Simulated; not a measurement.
Program: an electronic-structure code.

input.yaml

```yaml
crystal:
  periodic: [false, false, false]
  atoms:
    - { symbol: C, position_ang: [-1.753382, 0.375083, -0.206613] }
    - { symbol: O, position_ang: [-0.881887, -0.281541, -1.067325] }
    - { symbol: C, position_ang: [-0.008513, -1.164522, -0.398225] }
    - { symbol: Al, position_ang: [1.512954, -0.229196, 0.474803] }
    - { symbol: Se, position_ang: [1.79033, 1.991921, -0.128019] }
    - { symbol: H, position_ang: [-1.2141, 0.955693, 0.573736] }
    - { symbol: H, position_ang: [-2.356503, 1.078147, -0.798412] }
    - { symbol: H, position_ang: [-2.436526, -0.329057, 0.311275] }
    - { symbol: H, position_ang: [0.426425, -1.829516, -1.168231] }
    - { symbol: H, position_ang: [-0.563358, -1.843829, 0.284365] }
    - { symbol: H, position_ang: [2.569429, -0.91145, 1.446312] }
    - { symbol: H, position_ang: [2.992129, 2.132967, 0.710433] }
basis:
  gaussian: { orbitals: def2-SVP }
hamiltonian:
  xc: pbe0
  dispersion: d4
neb:
  order_check: false
  images: 7
  f_tol: 0.03
  max_iterations: 8
  optimiser: fire
  climbing: true
  final_atoms:
    - { symbol: C, position_ang: [-1.753382, 0.375083, -0.206613] }
    - { symbol: O, position_ang: [-0.881887, -0.281541, -1.067325] }
    - { symbol: C, position_ang: [-0.008513, -1.164522, -0.398225] }
    - { symbol: Al, position_ang: [1.512954, -0.229196, 0.474803] }
    - { symbol: Se, position_ang: [1.79033, 1.991921, -0.128019] }
    - { symbol: H, position_ang: [-1.2141, 0.955693, 0.573736] }
    - { symbol: H, position_ang: [-2.356503, 1.078147, -0.798412] }
    - { symbol: H, position_ang: [-2.436526, -0.329057, 0.311275] }
    - { symbol: H, position_ang: [0.426425, -1.829516, -1.168231] }
    - { symbol: H, position_ang: [-0.563358, -1.843829, 0.284365] }
    - { symbol: H, position_ang: [2.569429, -0.91145, 1.446312] }
    - { symbol: H, position_ang: [2.992129, 2.132967, 0.710433] }
  initial_path: idpp
```

Command:

```bash
$ dft run input.yaml --threads 2 --pin off --max-ram 3072MiB --backend cpu --events-out ev --progress --plain --runs-dir out
```

Q: What does the program answer?

A: The program refused the input.

```
Error: invalid value for `neb.final_atoms`: is identical to crystal.atoms — the two endpoints must differ for a path to exist
```

The PBE0-D4/def2-SVP path search behind this (12 atoms in its input) lasted 0.02 s of wall time on 2 threads of Intel Xeon 6975P-C (Granite Rapids). The host was shared, so the time is rough. The program was a development build.
